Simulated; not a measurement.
Values are calculated unless marked as measured or tabulated.
Task: The mean radii <r> (bohr) of the occupied orbitals of an atom or ion are listed with their occupations. Code: a radial shooting solver on a logarithmic mesh with Libxc functionals. Model: scalar-relativistic Kohn-Sham, exchange-only LDA, spin-polarised, spherical densities, point nucleus.

| orbital | occ. | <r> |
|---|---|---|
| 1s down | 1 | 0.01197 |
| 1s up | 1 | 0.01197 |
| 2s up | 1 | 0.05024 |
| 2s down | 1 | 0.05024 |
| 2p up | 3 | 0.04813 |
| 2p down | 3 | 0.04813 |
| 3s up | 1 | 0.1300 |
| 3s down | 1 | 0.1300 |
| 3p up | 3 | 0.1364 |
| 3p down | 3 | 0.1364 |
| 3d up | 5 | 0.1247 |
| 3d down | 5 | 0.1247 |
| 4s up | 1 | 0.2790 |
| 4s down | 1 | 0.2791 |
| 4p up | 3 | 0.3048 |
| 4p down | 3 | 0.3048 |
| 4d up | 5 | 0.3148 |
| 4d down | 5 | 0.3147 |
| 4f up | 7 | 0.3042 |
| 4f down | 7 | 0.3041 |
| 5s up | 1 | 0.5626 |
| 5s down | 1 | 0.5618 |
| 5p up | 3 | 0.6354 |
| 5p down | 3 | 0.6344 |
| 5d up | 5 | 0.7200 |
| 5d down | 5 | 0.7194 |
| 6s up | 1 | 1.120 |
| 6s down | 1 | 1.126 |
| 5f up | 4 | 0.8810 |
| 6p up | 3 | 1.301 |
| 6p down | 3 | 1.310 |

Name the element and its charge. Open shells, if any, are filled with parallel spins first.

Result: Z = 100, fermium, charge +10: Fm10+ in [Rn] 5f4. The 1s radius gives Z: for a bare nucleus <r> = (2 gamma + 1)/(2Z) with gamma = sqrt(1 - (Z/c)^2), 0.01184 bohr for Z = 100, and screening makes it slightly larger (0.01197 here). The occupations add up to 90, and the charge is Z minus that.

Run time: the run behind this took 0.36 s of wall time on one thread (processor not recorded).
